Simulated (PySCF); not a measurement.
Geometry (Å), X unknown:
```json
{"atom": "X1", "x": "-0.02", "y": "0.04", "z": "-0.69"}
{"atom": "C2", "x": "1.28", "y": "-0.49", "z": "1.18"}
{"atom": "F3", "x": "2.53", "y": "-0.91", "z": "1.22"}
{"atom": "C4", "x": "1.03", "y": "0.90", "z": "1.23"}
{"atom": "C5", "x": "-0.32", "y": "1.34", "z": "1.19"}
{"atom": "C6", "x": "-1.39", "y": "0.41", "z": "1.17"}
{"atom": "C7", "x": "-1.10", "y": "-0.97", "z": "1.08"}
{"atom": "C8", "x": "0.24", "y": "-1.44", "z": "1.12"}
{"atom": "H9", "x": "1.86", "y": "1.60", "z": "1.28"}
{"atom": "H10", "x": "-0.53", "y": "2.41", "z": "1.20"}
{"atom": "H11", "x": "-2.43", "y": "0.76", "z": "1.15"}
{"atom": "H12", "x": "-1.92", "y": "-1.69", "z": "1.01"}
{"atom": "H13", "x": "0.48", "y": "-2.51", "z": "1.10"}
{"atom": "C14", "x": "1.55", "y": "-0.35", "z": "-1.82"}
{"atom": "O15", "x": "2.49", "y": "-0.57", "z": "-2.45"}
{"atom": "C16", "x": "-0.36", "y": "1.60", "z": "-1.83"}
{"atom": "O17", "x": "-0.57", "y": "2.54", "z": "-2.47"}
{"atom": "C18", "x": "-1.11", "y": "-1.02", "z": "-1.94"}
{"atom": "O19", "x": "-1.77", "y": "-1.66", "z": "-2.64"}
```

Total charge 0, multiplicity 1, PBE0-D3(BJ)/def2-SVP geometry.

GIAO shieldings of the other atoms, PBE0, x2c-TZVPall-2c with free s on X and pcSseg-1 elsewhere, two-component X2C with screened spin–orbit coupling, gas phase (PySCF).

```csv
atoms,spin-free (ppm),with spin–orbit (ppm)
F3,305.3,306.1
O15/O17/O19,-93.9,-92.7
C2,31.0,31.8
C4/C8,104.9,105.6
C5/C7,86.4,86.7
C6,98.7,99.2
C14/C16/C18,-50.1,-44.1
H9/H13,26.16,26.09
H10/H12,25.89,25.87
H11,26.65,26.61
```

The difference holds spin–orbit coupling and the nuclei's own spin-dependent field terms, which count from fluorine on.

**Question.** What is X, and roughly what is its own shielding with spin–orbit coupling?

**Answer.** X is molybdenum (Mo); σ = 1949 ppm at X1. The compound is Mo(C6H5F)(CO)3 (SMILES [O+]#[C-]->[Mo]12345(<-[C-]#[O+])(<-[C-]#[O+])<-[cH]6[cH]->1[cH]->2[c]->3(F)[cH]->4[cH]->56).

Run times: of two timed runs behind this (inputs of 19 atoms), the shorter took 2.2 min of wall time and the longer 6.5 min, on one thread of AMD EPYC 9R45. The hosts were shared with other jobs.
